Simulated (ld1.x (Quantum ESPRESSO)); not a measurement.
**What one change does to a pseudopotential (At (Z = 85), TM)**

At, norm-conserving Troullier–Martins (Kleinman–Bylander form), made with ld1.x (Quantum ESPRESSO) 7.5 (PBE, scalar-relativistic). Core [Xe] 4f14 5d10, reference 6s2 6p5. Waves: 6s (bound): rc 1.35 bohr; 6p (bound): rc 1.95 bohr; 6d channel at -0.05 Ry: rc 1.70 bohr. Local part: all-electron potential smoothed inside 1.25 bohr (lloc = -1). Core correction: none.

All-electron outer shells of the reference configuration (PBE, scalar-relativistic, ld1.x):

| shell | level (eV) | outermost node (bohr) | outermost maximum (bohr) |
| --- | --- | --- | --- |
| 5p | -116.83 | 0.46 | 0.82 |
| 5d | -39.62 | 0.49 | 0.97 |
| 6s | -19.37 | 0.93 | 1.70 |
| 6p | -6.67 | 1.07 | 2.19 |

Change: wave 6s (bound): rc 1.35 bohr becomes 6s (bound): rc 2.06 bohr.

Cutoffs: the cutoffs (Ry, on a coarse ladder) from which the occupation-weighted sum of valence levels, in a spherical-Bessel basis at the reference potential, stays within 10 and 1 mRy of its value at 400 Ry; they do not see the model core or the augmentation charge, which bear on the density cutoff. Errors are all-electron minus pseudo energies relative to the spin-unpolarised reference configuration.

What does the change do?

The potential gets softer (100 Ry and 200 Ry → 30 Ry and 55 Ry); both files keep a bound ghost (d, p, s); of the 7 tests that both files solve, the error grows in 0 and shrinks in 1 by more than 15 % and 0.3 meV (median size 7.0 → 6.1 meV). A larger radius leaves more room for a smooth pseudo-wave, so fewer plane waves are needed.

| quantity | base | changed |
| --- | --- | --- |
| cutoff, loose | 100 Ry | 30 Ry |
| cutoff, tight | 200 Ry | 55 Ry |
| loose cutoff by channel (10 mRy a level) | s 45 Ry, p 21 Ry | s 21 Ry, p 21 Ry |
| bound ghosts | s, d, p | s, d, p |
| error for 6s2 6p4, meV [ΔE 10.48 eV] | -7.0 | -6.7 |
| error for 6s2 6p3, meV [ΔE 29.19 eV] | -27 | -26 |
| error for 6s2 6p2, meV [ΔE 56.81 eV] | -64 | -62 |
| error for 6s2 6p5.3, meV [ΔE -1.68 eV] | +0.7 | +0.8 |
| error for 6s2 6p4.5, meV [ΔE 4.27 eV] | -2.4 | -2.3 |
| error for 6s1 6p6, meV [ΔE 12.87 eV] | +13 | +0.1 |
| error for 6s1 6p5, meV [ΔE 24.02 eV] | +5.5 | -6.1 |

 A true bound ghost makes a file unfit for plane-wave use even where its test errors are small: the radial tests pick states by their node count and pass the ghost by.

Run times: two timed runs behind this took 1.4 s of wall time each, on one thread (processor not recorded).
